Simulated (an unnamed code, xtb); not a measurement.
One start, two levels: Ga(Me)(NH2) (intended: SMILES [CH3][Ga][NH2]), torsions set: C2-Ga1-N6-H7 = 180 deg, N6-Ga1-C2-H3 = 120 deg.

```xyz
8

Ga     0.0167     1.0200     0.5912
C     -1.4074    -0.5411     0.0896
H     -1.8644    -0.9310     0.9980
H     -0.8371    -1.3232    -0.4076
H     -2.1799    -0.1603    -0.5753
N      1.7677     0.5789     0.0032
H      2.5263     1.2347     0.1808
H      1.9781     0.1220    -0.8800
```
Charge 0, spin multiplicity 2.

With GFN2-xTB as run in xtb the first stationary point (first-order saddle, 47i cm⁻¹; C1) lies 0.18 kcal/mol below the start; after following the imaginary mode down by a further 0.11 kcal/mol, the intended bonds are there; point group C1.

Problem. What does PBE0/def2-TZVP, unrestricted (unnamed code) give from the same start?

Solution. The same connectivity: the first stationary point (minimum) lies 4.87 kcal/mol below the start; the intended bonds are there; point group C1.
Bonds (Å): Ga1–C2 1.997, Ga1–N6 1.833, C2–H3 1.091, C2–H4 1.093, C2–H5 1.092, N6–H7 1.006, N6–H8 1.009; angles (°): C2–Ga1–N6 117.6, Ga1–C2–H3 110.5, Ga1–C2–H4 109.4, Ga1–C2–H5 109.5, H3–C2–H4 109.6, H3–C2–H5 108.4, H4–C2–H5 109.4, Ga1–N6–H7 124.3, Ga1–N6–H8 124.0, H7–N6–H8 111.7. GFN2-xTB: This xTB method has no spin polarisation; the multiplicity only sets the occupations.
PBE0: <S²> = 0.75. Bonds are judged by distance (1.2 times the sum of covalent radii, 1.32 for bridging hydrogen, 1.5 where pieces are held stiffly; atoms across a flat four-ring of two O, N, S or halogen bridges, and doubly bridged s-block atoms, are not joined).
